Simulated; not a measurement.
Yb LIX, 12 electrons, occupied as [He] 2s2 2p4 3s2 4f2 (not the ground configuration).

Method: scalar-relativistic Kohn-Sham, r2SCAN, spin-unpolarised, spherical densities, finite nucleus; meta-GGA in the generalised Kohn-Sham scheme; Fermi nuclear charge, rms radius 5.3108 fm; computed with a radial shooting solver on a logarithmic mesh with Libxc functionals.

Energy parts (eV):
| part | energy |
|---|---|
| total | -256719.84 |
| kinetic | 287856.74 |
| electron-nucleus | -560643.10 |
| Hartree | 19182.47 |
| exchange-correlation | -3115.96 |

Orbitals (lengths in bohr, moments of r in powers of bohr; r(max) is where P^2 peaks):
orbital  occ.  eigenvalue (eV)       <r^4>   r(max)
1s          2        -66693.17   7.493e-07  0.01236
2s          2        -15258.01   0.0001030  0.06956
2p          4        -14100.58  0.00007637  0.05646
3s          2        -6214.963    0.002684   0.1848
4f          2        -2983.027     0.01409   0.2619

The highest occupied level is 4f at -2983.0 eV. The density falls to 0.001 e/bohr^3 at r = 0.79 bohr.

Cost: the calculation behind this took 0.07 s on one thread (processor not recorded).
